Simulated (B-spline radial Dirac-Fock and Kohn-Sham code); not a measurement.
# The M5-N45N45 Auger spectrum of Bk³⁺

System: Bk³⁺, configuration [Rn] 5f8, inside a Watson sphere of charge -3 and radius 1.8 Å (a model of the Madelung potential; inside it an electron's potential energy is raised by 24.0 eV).

These are calculated numbers from an atomic code on a B-spline grid; the model is relaxed Dirac-Fock hole states (ΔSCF) with Breit and QED corrections and a finite nucleus. The two-hole levels come from diagonalising the Coulomb interaction among the jj configurations; intensities are independent-particle Coulomb rates. Kinetic energies are from the vacuum level. Correlation energy is missing from these numbers. Open outer shells are spectators and are not coupled to the holes.

```
kinetic energy (eV)  J  leading jj holes (weight)  leading LS term (weight)
             2147.3  0                N4N4 (0.99)                ³P0 (0.52)
             2160.1  2                N4N4 (1.00)                ³F2 (0.62)
             2211.5  4                N4N5 (1.00)                ¹G4 (0.85)
             2212.4  1                N4N5 (1.00)                ³P1 (1.00)
             2214.6  2                N4N5 (1.00)                ³P2 (0.51)
             2219.7  3                N4N5 (1.00)                ³F3 (1.00)
             2259.9  0                N5N5 (0.99)                ¹S0 (0.52)
             2270.5  2                N5N5 (1.00)                ¹D2 (0.49)
             2275.1  4                N5N5 (1.00)                ³F4 (0.85)
```

The intensity is shared as follows: 2275.1 eV 26.7 %, 2211.5 eV 21.4 %, 2270.5 eV 18.9 %, 2219.7 eV 10.4 %, 2214.6 eV 9.9 %, 2212.4 eV 6.4 %, 2259.9 eV 5.6 %, 2160.1 eV 0.5 %, 2147.3 eV 0.2 %.

The strongest line, by its leading LS label ³F4, lies at 2275.1 eV. The mean weight of the leading component is 1.00 in jj and 0.71 in LS coupling, so jj labels describe these levels better.
